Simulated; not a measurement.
Intended: dimethyl selenide (C2H6Se), singlet, geometry from GFN2-xTB, HF/STO-3G.

Input for the program:
Input:
```yaml
crystal:
  atoms:
    - {symbol: C, position_ang: [1.42745564, -0.35252996, 0.80410118]}
    - {symbol: Se, position_ang: [0.01857231, 0.17766848, -0.43947715]}
    - {symbol: C, position_ang: [-1.49174355, -0.26246801, 0.71714532]}
    - {symbol: H, position_ang: [1.32047632, -1.40944573, 1.03668694]}
    - {symbol: H, position_ang: [2.38153568, -0.17314924, 0.31701118]}
    - {symbol: H, position_ang: [1.35160354, 0.24752203, 1.70786870]}
    - {symbol: H, position_ang: [-1.46408325, -1.32353763, 0.95374167]}
    - {symbol: H, position_ang: [-2.40230747, -0.02556005, 0.17451211]}
    - {symbol: H, position_ang: [-1.43295603, 0.33343014, 1.62492343]}
basis:
  gaussian:
    orbitals: STO-3G
hamiltonian:
  xc: hf
```

Output, abridged:

```
Error: YAML parse error: error: line 2 column 3: crystal: missing field `lattice` (a structure is typed as `lattice` and `atoms`, a molecule's as `atoms` in Å alone, or read from a run's directory, `checkpoint`)
 --> <input>:2:3
  |
1 | crystal:
2 |   atoms:
  |   ^ crystal: missing field `lattice` (a structure is typed as `lattice` and `atoms`, a molecule's as `atoms` in Å alone, or read from a run's directory, `checkpoint`)
3 |     - {symbol: C, position_ang: [1.42745564, -0.35252996, 0.8041011…
4 |     - {symbol: Se, position_ang: [0.01857231, 0.17766848, -0.439477…
  |
```

What went wrong, and how is it mended?

periodic was left out. The program stops before any SCF cycle: `Error: YAML parse error: error: line 2 column 3: crystal: missing field 'lattice' (a structure is typed as 'lattice' and 'atoms', a molecule's as 'atoms' in Å alone, or read from a run's directory, 'checkpoint')`. Mend: periodic: [false, false, false].
```diff
 crystal:
+  periodic: [false, false, false]
   atoms:
```
The mended run converges to -2451.86253 Eh.
